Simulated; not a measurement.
Neutral bohrium, [Rn] 5f14 6d5 7s2. All-electron calculation, non-relativistic Kohn-Sham, LDA (Slater exchange, Perdew-Wang correlation), spin-polarised, spherical densities, point nucleus. Program: a radial shooting solver on a logarithmic mesh with Libxc functionals. Every spin shell is full or empty, so the densities are truly spherical. Functionals are evaluated on that one density, not self-consistently. Rank these exchange functionals by their error against the exact value of the orbitals, and give that value: LDA, PBE, revPBE, PW86, OPTX, WC, AM05, TPSS, revTPSS, SCAN, Tao-Mo.

Answer. Exact: -552.957 hartree. From best to worst, with 100 (|E| - |E exact|)/|E exact| (equal figures are ties): SCAN -0.03, revPBE -0.26, PBE -0.33, PW86 -0.48, TPSS -0.49, WC -0.55, Tao-Mo -0.82, revTPSS -0.88, OPTX +2.23, AM05 -3.18, LDA -3.32.

Time and hardware: the calculation behind this took 0.53 s (wall time) on one thread (processor not recorded).
